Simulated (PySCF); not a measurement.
The PySCF input:
```python
from pyscf import gto, scf, mp

mol = gto.Mole()
mol.atom = '''
    C     0.020962   -0.291180   -1.196607
    C     0.004407    0.004021    0.017111
    H     0.107673   -0.539854   -2.209945
    O    -0.032486    0.282851    1.160865
'''
mol.basis = 'def2-tzvp'
mol.charge = 0
mol.spin = 1
mol.verbose = 4
mol.build()

mf = scf.UHF(mol)
mf.kernel()

pt = mp.MP2(mf)
pt.kernel()
print('E(MP2) = %.10f' % pt.e_tot)
```

**Question.** What does this run give for the MP2 correlation energy, SCF-reference <S^2>, nuclear repulsion energy, total energy?

**Answer.** 
```
Quantity                        Result
------------------------  ------------
MP2 correlation energy      -0.5458 Eh
SCF-reference <S^2>              0.826
nuclear repulsion energy    52.9167 Eh
total energy              -151.6928 Eh
```

These values belong to the state on which the SCF converged, which isn't shown to be the lowest.
